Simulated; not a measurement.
Lv I, configuration [Rn] 5f14 6d10 7s2 7p4 (a chosen configuration; the ground configuration is not known).

Method: scalar-relativistic Kohn-Sham, SCAN, spin-polarised, spherical densities, finite nucleus; open shells are filled with parallel spins first (spin-orbit coupling, left out, can overturn this in heavy ions); meta-GGA in the generalised Kohn-Sham scheme; Fermi nuclear charge, rms radius 6.12 fm (estimated from 0.836 A^(1/3) + 0.57 fm); computed with a radial shooting solver on a logarithmic mesh with Libxc functionals.

Energy parts (Ry):
part                        energy
total                 -103306.0500
kinetic                141468.8961
electron-nucleus      -279530.5803
Hartree                 36218.4482
exchange-correlation    -1462.8140

Orbitals (lengths in bohr, moments of r in powers of bohr):
[
 {"orbital": "1s up", "occ.": "1", "eigenvalue (Ry)": "-15596.08", "<r>": "0.009131"},
 {"orbital": "1s down", "occ.": "1", "eigenvalue (Ry)": "-15596.08", "<r>": "0.009131"},
 {"orbital": "2s up", "occ.": "1", "eigenvalue (Ry)": "-3238.024", "<r>": "0.03840"},
 {"orbital": "2s down", "occ.": "1", "eigenvalue (Ry)": "-3238.023", "<r>": "0.03840"},
 {"orbital": "2p up", "occ.": "3", "eigenvalue (Ry)": "-2364.777", "<r>": "0.03965"},
 {"orbital": "2p down", "occ.": "3", "eigenvalue (Ry)": "-2364.776", "<r>": "0.03965"},
 {"orbital": "3s up", "occ.": "1", "eigenvalue (Ry)": "-877.5744", "<r>": "0.1008"},
 {"orbital": "3s down", "occ.": "1", "eigenvalue (Ry)": "-877.5729", "<r>": "0.1008"},
 {"orbital": "3p up", "occ.": "3", "eigenvalue (Ry)": "-645.4359", "<r>": "0.1118"},
 {"orbital": "3p down", "occ.": "3", "eigenvalue (Ry)": "-645.4345", "<r>": "0.1118"},
 {"orbital": "3d up", "occ.": "5", "eigenvalue (Ry)": "-514.8228", "<r>": "0.1037"},
 {"orbital": "3d down", "occ.": "5", "eigenvalue (Ry)": "-514.8215", "<r>": "0.1037"},
 {"orbital": "4s up", "occ.": "1", "eigenvalue (Ry)": "-256.6170", "<r>": "0.2150"},
 {"orbital": "4s down", "occ.": "1", "eigenvalue (Ry)": "-256.6156", "<r>": "0.2150"},
 {"orbital": "4p up", "occ.": "3", "eigenvalue (Ry)": "-181.5920", "<r>": "0.2444"},
 {"orbital": "4p down", "occ.": "3", "eigenvalue (Ry)": "-181.5910", "<r>": "0.2444"},
 {"orbital": "4d up", "occ.": "5", "eigenvalue (Ry)": "-131.7809", "<r>": "0.2529"},
 {"orbital": "4d down", "occ.": "5", "eigenvalue (Ry)": "-131.7796", "<r>": "0.2529"},
 {"orbital": "4f up", "occ.": "7", "eigenvalue (Ry)": "-87.05235", "<r>": "0.2393"},
 {"orbital": "4f down", "occ.": "7", "eigenvalue (Ry)": "-87.05076", "<r>": "0.2393"},
 {"orbital": "5s up", "occ.": "1", "eigenvalue (Ry)": "-69.52015", "<r>": "0.4224"},
 {"orbital": "5s down", "occ.": "1", "eigenvalue (Ry)": "-69.52044", "<r>": "0.4225"},
 {"orbital": "5p up", "occ.": "3", "eigenvalue (Ry)": "-44.43173", "<r>": "0.4922"},
 {"orbital": "5p down", "occ.": "3", "eigenvalue (Ry)": "-44.43573", "<r>": "0.4923"},
 {"orbital": "5d up", "occ.": "5", "eigenvalue (Ry)": "-25.97281", "<r>": "0.5519"},
 {"orbital": "5d down", "occ.": "5", "eigenvalue (Ry)": "-25.97621", "<r>": "0.5519"},
 {"orbital": "5f up", "occ.": "7", "eigenvalue (Ry)": "-9.28825", "<r>": "0.6394"},
 {"orbital": "5f down", "occ.": "7", "eigenvalue (Ry)": "-9.28636", "<r>": "0.6395"},
 {"orbital": "6s up", "occ.": "1", "eigenvalue (Ry)": "-13.95962", "<r>": "0.8442"},
 {"orbital": "6s down", "occ.": "1", "eigenvalue (Ry)": "-13.97489", "<r>": "0.8453"},
 {"orbital": "6p up", "occ.": "3", "eigenvalue (Ry)": "-6.93821", "<r>": "1.053"},
 {"orbital": "6p down", "occ.": "3", "eigenvalue (Ry)": "-6.96689", "<r>": "1.054"},
 {"orbital": "6d up", "occ.": "5", "eigenvalue (Ry)": "-1.95198", "<r>": "1.410"},
 {"orbital": "6d down", "occ.": "5", "eigenvalue (Ry)": "-1.95607", "<r>": "1.401"},
 {"orbital": "7s up", "occ.": "1", "eigenvalue (Ry)": "-1.60332", "<r>": "2.005"},
 {"orbital": "7s down", "occ.": "1", "eigenvalue (Ry)": "-1.55828", "<r>": "1.972"},
 {"orbital": "7p up", "occ.": "3", "eigenvalue (Ry)": "-0.44585", "<r>": "2.983"},
 {"orbital": "7p down", "occ.": "1", "eigenvalue (Ry)": "-0.34678", "<r>": "3.007"}
]

The highest occupied level is 7p down at -4.718 eV. Spin moment in Bohr magnetons: 2. The spin density at the nucleus is -147.4 e/bohr^3 (1s -3.2, 2s 1.5, 3s 3.2, 4s 4.5, 5s 15.7, 6s 48.5, 7s -217.6). The electron density at the nucleus is 5.914e+07 e/bohr^3 (large components only). Summed over all electrons, <r^2> = 95.68 bohr^2, which gives a Langevin (diamagnetic) susceptibility term of -75.8 x 10^-6 cm^3/mol.

Cost: the calculation behind this took 0.7 s (wall time) on one thread (processor not recorded).
